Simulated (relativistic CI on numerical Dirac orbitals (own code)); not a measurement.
# Level scheme of Po55+

Method of calculation: Dirac-Coulomb-Breit CI, orbitals from a KLI potential per configuration, model QED (radiative potential, 1s self-energy scaled to tabulated hydrogen-like ionisation energies), unscaled Slater integrals (own radial code, finite nucleus).

Configurations in the expansion (outside the closed core [Ar]): 3d¹⁰4s, 3d¹⁰4p, 3d¹⁰4d, 3d¹⁰4f, 3d¹⁰5s, 3d¹⁰5p, 3d¹⁰5d, 3d¹⁰5f, 3d¹⁰5g, 3d⁹4p², 3d¹⁰6s, 3d¹⁰6p, 3d⁹4s², 3d⁸4s4p², 3d⁹4p4d, 3d¹⁰6d. Levels of other configurations are missing.

The lowest level is 3d¹⁰4s ²S1/2, with 100 % of that term; Hund's rules for 3d¹⁰4s give ²S with J = 1/2, in agreement.

```
No.  Configuration  Term     J  E (10³ cm⁻¹)    %  Next component (%)  Landé g               jj configuration (%)
  1         3d¹⁰4s    ²S   1/2           0.0  100                        1.992                           4s (100)
  2         3d¹⁰4p   ²P°   1/2         996.3  100                        0.656                        4p1/2 (100)
  3         3d¹⁰4p   ²P°   3/2        2595.9  100                        1.327                        4p3/2 (100)
  4         3d¹⁰4d    ²D   3/2        4082.0  100                        0.792                        4d3/2 (100)
  5         3d¹⁰4d    ²D   5/2        4418.3  100                        1.194                        4d5/2 (100)
  6         3d¹⁰4f   ²F°   5/2        5991.4  100                        0.851                        4f5/2 (100)
  7         3d¹⁰4f   ²F°   7/2        6085.8  100                        1.137                        4f7/2 (100)
  8         3d¹⁰5s    ²S   1/2       11310.0  100                        1.996                           5s (100)
  9         3d¹⁰5p   ²P°   1/2       11796.8  100                        0.660                        5p1/2 (100)
 10         3d¹⁰5p   ²P°   3/2       12555.2  100                        1.330                        5p3/2 (100)
 11         3d¹⁰5d    ²D   3/2       13269.8  100                        0.795                        5d3/2 (100)
 12         3d¹⁰5d    ²D   5/2       13434.0  100                        1.196                        5d5/2 (100)
 13         3d¹⁰5f   ²F°   5/2       14136.2  100                        0.853                        5f5/2 (100)
 14         3d¹⁰5f   ²F°   7/2       14189.8  100                        1.139                        5f7/2 (100)
 15         3d¹⁰5g    ²G   7/2       14564.9  100                        0.885                        5g7/2 (100)
 16         3d¹⁰5g    ²G   9/2       14587.8  100                        1.108                        5g9/2 (100)
 17         3d¹⁰6s    ²S   1/2       16985.8  100                        1.998                           6s (100)
 18         3d¹⁰6p   ²P°   1/2       17257.2  100                        0.662                        6p1/2 (100)
 19         3d⁹4s²    ²D   5/2       17365.5   99                        1.186                       3d5/2^5 (99)
 20         3d¹⁰6p   ²P°   3/2       17676.8  100                        1.331                        6p3/2 (100)
 21         3d¹⁰6d    ²D   3/2       18074.4  100                        0.797                        6d3/2 (100)
 22         3d¹⁰6d    ²D   5/2       18167.2  100                        1.198                        6d5/2 (100)
 23         3d⁹4s²    ²D   3/2       18350.3   99                        0.784               3d3/2^3 3d5/2^6 (99)
 24         3d⁹4p²    ²D   5/2       19361.8   36               19 ⁴D    1.188               3d5/2^5 4p1/2^2 (99)
 25         3d⁹4p²    ²D   3/2       20358.8   40               33 ⁴F    0.783       3d3/2^3 3d5/2^6 4p1/2^2 (99)
 26         3d⁹4p²    ⁴D   7/2       20893.2   47               40 ⁴F    1.302          3d5/2^5 4p1/2 4p3/2 (100)
 27         3d⁹4p²    ²D   3/2       20921.4   34               25 ⁴D    1.144          3d5/2^5 4p1/2 4p3/2 (100)
 28         3d⁹4p²    ²F   5/2       20929.2   45               28 ⁴P    1.154          3d5/2^5 4p1/2 4p3/2 (100)
 29         3d⁹4p²    ²G   9/2       20942.3   65               35 ⁴F    1.176          3d5/2^5 4p1/2 4p3/2 (100)
 30         3d⁹4p²    ²P   3/2       20964.3   52               40 ²D    1.111          3d5/2^5 4p1/2 4p3/2 (100)
 31         3d⁹4p²    ²D   5/2       20969.1   61               24 ⁴P    1.247          3d5/2^5 4p1/2 4p3/2 (100)
 32         3d⁹4p²    ²P   1/2       20969.7   50               42 ²S    1.255          3d5/2^5 4p1/2 4p3/2 (100)
 33         3d⁹4p²    ²F   7/2       20983.8   71               13 ⁴F    1.155          3d5/2^5 4p1/2 4p3/2 (100)
 34         3d⁹4p²    ⁴D   1/2       21861.2   81               15 ²P    0.174  3d3/2^3 3d5/2^6 4p1/2 4p3/2 (100)
 35         3d⁹4p²    ⁴F   3/2       21900.9   44               25 ⁴D    0.858  3d3/2^3 3d5/2^6 4p1/2 4p3/2 (100)
 36         3d⁹4p²    ⁴F   5/2       21906.7   55               22 ²D    1.046  3d3/2^3 3d5/2^6 4p1/2 4p3/2 (100)
 37         3d⁹4p²    ²G   7/2       21931.3   59               23 ²F    1.002  3d3/2^3 3d5/2^6 4p1/2 4p3/2 (100)
 38         3d⁹4p²    ²P   1/2       21949.6   44               35 ⁴P    1.633  3d3/2^3 3d5/2^6 4p1/2 4p3/2 (100)
 39         3d⁹4p²    ²F   5/2       21969.3   52               24 ²D    1.051  3d3/2^3 3d5/2^6 4p1/2 4p3/2 (100)
 40         3d⁹4p²    ²D   3/2       21975.6   42               27 ⁴P    1.186  3d3/2^3 3d5/2^6 4p1/2 4p3/2 (100)
 41        3d⁹4p4d   ⁴P°   1/2       22257.2   61              19 ⁴D°    1.870           3d5/2^5 4p1/2 4d3/2 (99)
 42        3d⁹4p4d   ⁴D°   3/2       22284.3   36              22 ⁴P°    1.170           3d5/2^5 4p1/2 4d3/2 (99)
 43        3d⁹4p4d   ²H°   9/2       22297.0   40              27 ⁴H°    0.989          3d5/2^5 4p1/2 4d3/2 (100)
 44        3d⁹4p4d   ⁴F°   5/2       22317.6   32              19 ²D°    1.054          3d5/2^5 4p1/2 4d3/2 (100)
 45        3d⁹4p4d   ⁴G°   7/2       22324.7   28              24 ²G°    1.015          3d5/2^5 4p1/2 4d3/2 (100)
 46        3d⁹4p4d   ²P°   3/2       22459.8   31              26 ⁴P°    1.380           3d5/2^5 4p1/2 4d3/2 (99)
 47        3d⁹4p4d   ²F°   7/2       22471.2   35              24 ²G°    1.075          3d5/2^5 4p1/2 4d3/2 (100)
 48        3d⁹4p4d   ²D°   5/2       22496.7   31              18 ⁴F°    1.159          3d5/2^5 4p1/2 4d3/2 (100)
 49         3d⁹4p²    ⁴F   9/2       22545.7   65               35 ²G    1.245              3d5/2^5 4p3/2^2 (100)
 50         3d⁹4p²    ²F   7/2       22547.1   54               36 ⁴D    1.234              3d5/2^5 4p3/2^2 (100)
 51         3d⁹4p²    ²P   1/2       22559.2   69               19 ²S    0.977              3d5/2^5 4p3/2^2 (100)
 52         3d⁹4p²    ²D   5/2       22583.2   63               17 ⁴D    1.234              3d5/2^5 4p3/2^2 (100)
 53         3d⁹4p²    ²P   3/2       22588.9   49               33 ²D    1.209              3d5/2^5 4p3/2^2 (100)
 54         3d⁹4p²    ²D   5/2       22673.6   66               14 ²F    1.187              3d5/2^5 4p3/2^2 (100)
 55        3d⁹4p4d   ²P°   1/2       22708.9   47              25 ⁴P°    1.324           3d5/2^5 4p1/2 4d5/2 (99)
 56        3d⁹4p4d   ⁴F°   9/2       22710.9   58              21 ⁴G°    1.239          3d5/2^5 4p1/2 4d5/2 (100)
 57        3d⁹4p4d   ²D°   3/2       22715.2   51              19 ²P°    0.982           3d5/2^5 4p1/2 4d5/2 (98)
 58        3d⁹4p4d   ²H°  11/2       22733.8   39              35 ⁴H°    1.142           3d5/2^5 4p1/2 4d5/2 (99)
 59        3d⁹4p4d   ²D°   5/2       22754.7   31              26 ⁴P°    1.249          3d5/2^5 4p1/2 4d5/2 (100)
 60        3d⁹4p4d   ²F°   7/2       22766.1   31              28 ⁴D°    1.176          3d5/2^5 4p1/2 4d5/2 (100)
 61        3d⁹4p4d   ²D°   3/2       22770.6   29              29 ²P°    1.276           3d5/2^5 4p1/2 4d5/2 (99)
 62        3d⁹4p4d   ⁴D°   7/2       22772.9   30              26 ²F°    1.189           3d5/2^5 4p1/2 4d5/2 (99)
 63        3d⁹4p4d   ²F°   5/2       22780.6   38              25 ²D°    1.082           3d5/2^5 4p1/2 4d5/2 (99)
 64        3d⁹4p4d   ²G°   9/2       22788.2   35              29 ⁴G°    1.133           3d5/2^5 4p1/2 4d5/2 (99)
 65        3d⁹4p4d   ⁴D°   1/2       22964.6   50              30 ²P°    0.650           3d5/2^5 4p1/2 4d5/2 (78)
 66        3d⁹4p4d   ⁴H°   7/2       23266.5   60              31 ²G°    0.763  3d3/2^3 3d5/2^6 4p1/2 4d3/2 (100)
 67        3d⁹4p4d   ²D°   3/2       23300.1   44              37 ⁴F°    0.763  3d3/2^3 3d5/2^6 4p1/2 4d3/2 (100)
 68        3d⁹4p4d   ⁴G°   5/2       23332.9   46              39 ²F°    0.769  3d3/2^3 3d5/2^6 4p1/2 4d3/2 (100)
 69        3d⁹4p4d   ²P°   1/2       23389.2   49              28 ⁴D°    0.849   3d3/2^3 3d5/2^6 4p1/2 4d3/2 (98)
 70        3d⁹4p4d   ⁴G°   5/2       23464.0   39              39 ²F°    0.792  3d3/2^3 3d5/2^6 4p1/2 4d3/2 (100)
```

Energies count from the lowest computed level; ° marks odd parity. Filled j subshells are mostly left out of the jj labels.

The mean weight of the leading LS term, summed over parents, in these 70 levels is 65 %, and that of the leading jj configuration (from the same eigenvectors) 99 %, so the LS labels are nominal.

At this charge energies of transitions that change n are usually good to better than 1 %, and those within a shell (Δn = 0) to a few per cent.

LS names give the leading component of a level, which can be under half, so a name can repeat, a term be missing and a line seem to break the LS rules.

The calculation behind this took 0.99 s of wall time on one thread (processor not recorded).
